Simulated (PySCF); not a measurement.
Values are calculated unless marked as measured or tabulated.
**SiGeH3Cl2O2**

The system: SiGeH3Cl2O2, a small molecule (built as: Si site whose three back bonds go to OGeH3, Cl, Cl; end group O); neutral, doublet. The structure, one conformer, was relaxed in the gas phase by PBE0-D3(BJ)/def2-SVP. No frequency run checks that it is a minimum.

SMILES: [O][Si](Cl)(Cl)[O][GeH3]

```tsv
atom	x (Å)	y (Å)	z (Å)
Si1	1.485	-0.145	-0.092
O2	-0.010	-0.298	-0.688
Ge3	-1.646	0.154	-0.083
Cl4	1.583	-0.644	1.895
Cl5	2.732	-1.301	-1.208
O6	2.028	1.431	0.003
H7	-2.213	-1.090	0.612
H8	-1.479	1.331	0.890
H9	-2.436	0.539	-1.337
```

EPR values by unrestricted B3LYP, IGLO-III on Cl O Si, def2-TZVP-core on Ge, pcH-1 on H (-core: s and p functions uncontracted, three tight s functions added).

Task: Predict g and the largest hyperfine couplings. Where does the spin sit?

Result: g = 2.0055, 2.0094, 2.0409. The spin sits on O6 (93 %, bonded to 1 Si) by Mulliken populations.
```json
{"atom": "O6", "isotope": "17O", "isotropic (MHz)": "-42.0", "dipolar, principal values (MHz)": "-256.9, 127.4, 129.5"}
{"atom": "Si1", "isotope": "29Si", "isotropic (MHz)": "44.7", "dipolar, principal values (MHz)": "-2.6, 0.7, 1.9"}
{"atom": "Cl4", "isotope": "35Cl", "isotropic (MHz)": "6.6", "dipolar, principal values (MHz)": "-19.4, -18.7, 38.1"}
{"atom": "Cl5", "isotope": "35Cl", "isotropic (MHz)": "-0.7", "dipolar, principal values (MHz)": "-3.1, -2.5, 5.6"}
{"atom": "O2", "isotope": "17O", "isotropic (MHz)": "0.0", "dipolar, principal values (MHz)": "-4.5, 2.0, 2.5"}
{"atom": "H8", "isotope": "1H", "isotropic (MHz)": "0.2", "dipolar, principal values (MHz)": "-1.5, -1.4, 2.9"}
```

Task: How do the isotropic couplings move with BHandHLYP?

Result: O6 -42.0 to -63.1 MHz, Si1 44.7 to 47.5 MHz, Cl4 6.6 to 8.1 MHz, Cl5 -0.7 to -0.4 MHz.

Hyperfine couplings lack scalar relativity, which matters from Cu on.

Two timed runs behind this (inputs of 9 atoms) needed 4.2 min of wall time each, on one thread of Intel Xeon Platinum 8375C. The hosts were shared with other jobs.
